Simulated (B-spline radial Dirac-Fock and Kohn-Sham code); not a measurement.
## Magnetic form factor of the 3d shell of Db⁸⁵⁺

System: the Db⁸⁵⁺ ion, configuration [Ar] 3d2 (predicted ground configuration).

The run's input, task.json:

```json
{"items": [{
  "Z": 105,
  "q": 85,
  "cfg": [[1, 0, 2], [2, 0, 2], [2, 1, 6], [3, 0, 2], [3, 1, 6], [3, 2, 2]],
  "A": 268,
  "rrms": 5.9599,
  "do": ["scatter"],
  "s": [0.0, 0.05, 0.1, 0.15, 0.2, 0.25, 0.3, 0.35, 0.4, 0.45, 0.5, 0.6, 0.7, 0.8, 0.9, 1.0, 1.1, 1.2, 1.4, 1.6, 1.8, 2.0, 2.5, 3.0, 3.5, 4.0, 5.0, 6.0],
  "pz": [0, 0.1, 0.2, 0.3, 0.4, 0.5, 0.6, 0.8, 1.0, 1.2, 1.4, 1.6, 1.8, 2.0, 2.5, 3.0, 4.0, 5.0, 7.0, 10.0, 15.0, 20.0, 30.0, 40.0, 60.0, 100.0],
  "hv_scatter": [2000, 5000, 8047.8, 10000, 17479.3, 20000, 50000, 100000]
}]}
```

Launch: `python xray_run.py task.json out`

Calculated with a radial atomic solver, using relativistic Hartree-Fock (Dirac-Fock) wave functions, averaged over the configuration. ⟨j_K⟩ is the integral of the 3d radial density with the spherical Bessel function j_K(4πsr), s = sin θ/λ.

```
s (Å⁻¹)    ⟨j0⟩    ⟨j2⟩    ⟨j4⟩
      0  1.0000  0.0000  0.0000
   0.05  0.9997  0.0001  0.0000
    0.1  0.9990  0.0004  0.0000
   0.15  0.9977  0.0009  0.0000
    0.2  0.9960  0.0016  0.0000
   0.25  0.9937  0.0025  0.0000
    0.3  0.9910  0.0036  0.0000
   0.35  0.9878  0.0049  0.0000
    0.4  0.9840  0.0064  0.0000
   0.45  0.9798  0.0080  0.0000
    0.5  0.9752  0.0099  0.0000
    0.6  0.9644  0.0141  0.0001
    0.7  0.9519  0.0190  0.0001
    0.8  0.9376  0.0246  0.0003
    0.9  0.9217  0.0308  0.0004
      1  0.9043  0.0375  0.0006
    1.1  0.8854  0.0447  0.0009
    1.2  0.8651  0.0523  0.0012
    1.4  0.8210  0.0686  0.0022
    1.6  0.7728  0.0859  0.0035
```

Radial moments of the shell: ⟨r²⟩ = 0.01365, ⟨r⁴⟩ = 0.0003107, ⟨r⁶⟩ = 1.061e-05 in powers of bohr.
